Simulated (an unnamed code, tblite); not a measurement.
Removing and adding an electron: HfCp2Br2 (C10H10Br2Hf). Charge 0, multiplicity 1. Geometry: PBE-D4/def2-SVP. The unnamed code, gas phase; energy differences of separate SCF runs; the oxidised species was run as a doublet alone; the reduced species was run as a doublet alone.

```xyz
23

Hf   -0.213   -0.256    0.604
C     1.024    1.663   -0.472
C     1.775    1.308    0.684
C     0.991    1.639    1.836
C    -0.241    2.181    1.389
C    -0.238    2.175   -0.040
H     1.358    1.567   -1.511
H     2.778    0.865    0.696
H     1.281    1.469    2.879
H    -1.068    2.508    2.028
H    -1.050    2.534   -0.686
C    -0.641   -0.602   -1.850
C    -1.676   -1.319   -1.189
C    -1.080   -2.403   -0.476
C     0.322   -2.372   -0.721
C     0.603   -1.251   -1.552
H    -0.777    0.278   -2.490
H    -2.743   -1.068   -1.199
H    -1.607   -3.119    0.166
H     1.062   -3.068   -0.309
H     1.593   -0.962   -1.927
Br    1.063   -1.638    2.374
Br   -2.517   -0.129    1.765
```

In the def2 sets Hf takes a core potential; there is no spin–orbit coupling. The xTB rows come from tblite.

```csv
level,−HOMO (eV),vertical IE (eV),−LUMO (eV),vertical EA (eV),HOMO–LUMO gap (eV),IE − EA (eV),remarks
GFN2-xTB,10.64,12.88,8.27,6.19,2.37,6.69,–
PBE0-D4/def2-SVP,6.87,8.41,1.81,0.45,5.06,7.95,HOMO above zero (-1 doublet)
```

**Question.** Estimate the rows for GFN1-xTB, PBE-D4/def2-SVP.

**Answer.** 
| level | −HOMO (eV) | vertical IE (eV) | −LUMO (eV) | vertical EA (eV) | HOMO–LUMO gap (eV) | IE − EA (eV) | remarks |
| --- | --- | --- | --- | --- | --- | --- | --- |
| GFN1-xTB | 10.59 | 13.07 | 8.45 | 5.68 | 2.15 | 7.39 | – |
| PBE-D4/def2-SVP | 5.79 | 8.00 | 2.56 | 0.39 | 3.23 | 7.61 | HOMO above zero (-1 doublet) |

   A HOMO above zero means that the electron is unbound at that level or that self-interaction error raises the level; the energy of removing that electron tells which. Raw xTB energy differences between charge states are shifted by several eV; the methods need an empirical correction for them. Sets without diffuse functions give affinities that are too small.

Wall-clock times with 23 atoms in the input: PBE-D4/def2-SVP single point in the unnamed code (3 runs), 11 to 22 s each on 4 threads; PBE0-D4/def2-SVP single point in the unnamed code (3 runs), 18 to 56 s each on 4 threads. They ran on Arm Neoverse V1. The times give a sense of scale, and aren't a controlled comparison. The hosts were shared, so the times are rough. The unnamed code was a development build.
